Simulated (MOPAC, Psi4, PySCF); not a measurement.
Conformational energy of C₆H₆OS, SMILES C=Cc1ccc(O)s1, singlet. Scanned: dihedral C1–C2–C3–S8; all other coordinates were relaxed at GFN2-xTB. Points at φ and −φ are mirror images. Heavy atoms are numbered in the order of the SMILES C=Cc1ccc(O)s1, hydrogens after them in the order of the atoms that carry them; the mirror image has the same energies with the sign of each dihedral reversed.

- PM3, restricted, heats of formation // GFN2-xTB (MOPAC)
- PM7, restricted, heats of formation // GFN2-xTB (MOPAC)
- RKS-B3LYP/6-31G* = restricted B3LYP/6-31G*, spherical d, density fitting // GFN2-xTB in PySCF
- PBE-D3(BJ)/def2-SVP // GFN2-xTB (Psi4)

Energies relative to the lowest point of each profile, in kcal/mol; the last columns give the difference from PBE-D3(BJ):

```csv
φ / °,PM3,PM7,RKS-B3LYP/6-31G*,PBE-D3(BJ)/def2-SVP,PM3 − PBE-D3(BJ)/def2-SVP,PM7 − PBE-D3(BJ)/def2-SVP,RKS-B3LYP/6-31G* − PBE-D3(BJ)/def2-SVP
-160,0.1,0.0,1.9,2.1,-2.0,-2.1,-0.3
-140,0.6,0.2,2.6,3.3,-2.7,-3.1,-0.7
-120,1.4,0.6,4.2,5.3,-4.0,-4.8,-1.2
-100,1.7,0.7,5.8,7.4,-5.7,-6.7,-1.6
-80,1.7,0.5,6.0,7.6,-5.9,-7.1,-1.6
-60,1.7,0.4,4.5,5.6,-3.8,-5.2,-1.1
-40,1.5,0.3,2.3,2.8,-1.3,-2.5,-0.5
-20,1.0,0.1,0.6,0.7,0.3,-0.6,-0.2
0,0.8,0.1,0.0,0.0,0.8,0.1,0.0
20,1.0,0.1,0.6,0.7,0.3,-0.6,-0.2
40,1.5,0.3,2.3,2.8,-1.3,-2.5,-0.5
60,1.7,0.4,4.5,5.6,-3.8,-5.2,-1.1
80,1.7,0.5,6.0,7.6,-5.9,-7.1,-1.6
100,1.7,0.7,5.8,7.4,-5.7,-6.7,-1.6
120,1.4,0.6,4.2,5.3,-4.0,-4.8,-1.2
140,0.6,0.2,2.6,3.3,-2.7,-3.1,-0.7
160,0.1,0.0,1.9,2.1,-2.0,-2.1,-0.3
180,0.0,0.0,1.7,1.8,-1.8,-1.8,-0.1
```

PM3 is furthest from PBE-D3(BJ)/def2-SVP at -80 (-5.9 kcal/mol, below); its mean absolute difference over the points is 3.0 kcal/mol.

PM7 is furthest from PBE-D3(BJ)/def2-SVP at -80 (-7.1 kcal/mol, below); its mean absolute difference over the points is 3.7 kcal/mol.

RKS-B3LYP/6-31G* is furthest from PBE-D3(BJ)/def2-SVP at -100 (-1.6 kcal/mol, below); its mean absolute difference over the points is 0.8 kcal/mol.
